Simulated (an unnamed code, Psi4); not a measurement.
The unnamed code was given this input:
Unnamed-code input:
```yaml
crystal:
  periodic: [false, false, false]
  atoms:
    - {symbol: C, position_ang: [-2.19060000, -0.09530000, 0.21800000]}
    - {symbol: C, position_ang: [-0.85850000, -0.04340000, -0.51960000]}
    - {symbol: C, position_ang: [0.31850000, 0.01870000, 0.44880000]}
    - {symbol: C, position_ang: [1.65600000, 0.07090000, -0.28060000]}
    - {symbol: O, position_ang: [2.69010000, 0.12660000, 0.68120000]}
    - {symbol: H, position_ang: [-2.23690000, -0.97320000, 0.85780000]}
    - {symbol: H, position_ang: [-3.01690000, -0.13920000, -0.48710000]}
    - {symbol: H, position_ang: [-2.31530000, 0.78760000, 0.84010000]}
    - {symbol: H, position_ang: [-0.83720000, 0.83350000, -1.17070000]}
    - {symbol: H, position_ang: [-0.75880000, -0.92780000, -1.15310000]}
    - {symbol: H, position_ang: [0.23690000, 0.90320000, 1.08190000]}
    - {symbol: H, position_ang: [0.31520000, -0.85680000, 1.09950000]}
    - {symbol: H, position_ang: [1.69000000, 0.95740000, -0.93150000]}
    - {symbol: H, position_ang: [1.76920000, -0.82190000, -0.91370000]}
    - {symbol: H, position_ang: [3.53840000, 0.15980000, 0.22900000]}
basis:
  gaussian:
    orbitals: STO-3G
hamiltonian:
  xc: revpbe
total_charge: -1
magnetization: {spin_polarized: true, initial_magnetization: 1}
accuracy: high
```

### Question
Give the equivalent Psi4 input.

### Answer
One answer among several that fit: 
```
memory 2 GB

molecule mol {
-1 2
C    -2.190600   -0.095300    0.218000
C    -0.858500   -0.043400   -0.519600
C     0.318500    0.018700    0.448800
C     1.656000    0.070900   -0.280600
O     2.690100    0.126600    0.681200
H    -2.236900   -0.973200    0.857800
H    -3.016900   -0.139200   -0.487100
H    -2.315300    0.787600    0.840100
H    -0.837200    0.833500   -1.170700
H    -0.758800   -0.927800   -1.153100
H     0.236900    0.903200    1.081900
H     0.315200   -0.856800    1.099500
H     1.690000    0.957400   -0.931500
H     1.769200   -0.821900   -0.913700
H     3.538400    0.159800    0.229000
}

set {
  basis sto-3g
  reference uks
  scf_type pk
  puream true
  d_convergence 1e-8
  dft_radial_points 99
  dft_spherical_points 590
}

energy('revpbe')
print_variables()
```

Both were run: the unnamed code gave -230.247976 Eh and Psi4 -230.247976 Eh, 0.000 mEh apart.
